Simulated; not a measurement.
The protactinium ion Pa12+, 79 electrons, occupied as [Xe] 4f14 5d10 6s1.

Method: Dirac Kohn-Sham, PBE, spin-unpolarised, spherical densities, point nucleus; computed with a radial shooting solver on a logarithmic mesh with Libxc functionals.

Energy parts (eV):
total: -741957.84
kinetic: 905370.69
electron-nucleus: -1897537.35
Hartree: 262805.09
exchange-correlation: -12596.27

Orbitals (lengths in bohr, moments of r in powers of bohr; r(max) is where P^2 peaks; r(90%) holds 90 % of the orbital's charge):
orbital,occ.,eigenvalue (eV),<r>,r(max),<r^2>,r(90%)
1s1/2,2,-112976.7,0.01386,0.008271,0.0002695,0.0256
2s1/2,2,-21157.78,0.05744,0.04933,0.003980,0.0908
2p1/2,2,-20395.76,0.04660,0.03532,0.002751,0.0788
2p3/2,4,-16767.94,0.05670,0.04413,0.003918,0.0922
3s1/2,2,-5454.730,0.1495,0.1392,0.02574,0.221
3p1/2,2,-5109.691,0.1406,0.1289,0.02317,0.213
3p3/2,4,-4276.126,0.1588,0.1465,0.02931,0.238
3d3/2,4,-3729.821,0.1370,0.1128,0.02203,0.213
3d5/2,6,-3559.827,0.1424,0.1174,0.02366,0.220
4s1/2,2,-1512.617,0.3254,0.3100,0.1197,0.466
4p1/2,2,-1357.897,0.3240,0.3061,0.1196,0.470
4p3/2,4,-1141.541,0.3602,0.3402,0.1474,0.520
4d3/2,4,-895.1232,0.3575,0.3282,0.1473,0.530
4d5/2,6,-855.1984,0.3684,0.3381,0.1562,0.545
4f5/2,6,-531.7927,0.3587,0.2884,0.1509,0.557
4f7/2,8,-521.4761,0.3641,0.2927,0.1553,0.565
5s1/2,2,-468.4953,0.6783,0.6456,0.5138,0.956
5p1/2,2,-408.6707,0.7052,0.6649,0.5576,1.00
5p3/2,4,-357.1276,0.7793,0.7350,0.6798,1.10
5d3/2,4,-268.4321,0.8605,0.7928,0.8354,1.24
5d5/2,6,-260.4169,0.8838,0.8148,0.8808,1.27
5f5/2,0,-162.7268,1.110,0.9808,1.407,1.64
5f7/2,0,-161.3824,1.122,0.9927,1.436,1.66
6s1/2,1,-199.3565,1.335,1.295,1.974,1.85
6p1/2,0,-177.8237,1.420,1.374,2.235,1.98
6p3/2,0,-163.6252,1.537,1.500,2.618,2.13
6d3/2,0,-131.9453,1.744,1.709,3.384,2.43
6d5/2,0,-129.6313,1.776,1.745,3.509,2.48
7s1/2,0,-112.4626,2.251,2.305,5.615,3.09

The highest occupied level is 6s1/2 at -199.36 eV. The density falls to 0.001 e/bohr^3 at r = 2.34 bohr.

Run on one thread of a shared host, so times are rough (Arm Neoverse N1): 0.27 s of CPU time, 0.27 s wall, 15 iterations on 2476 mesh points.
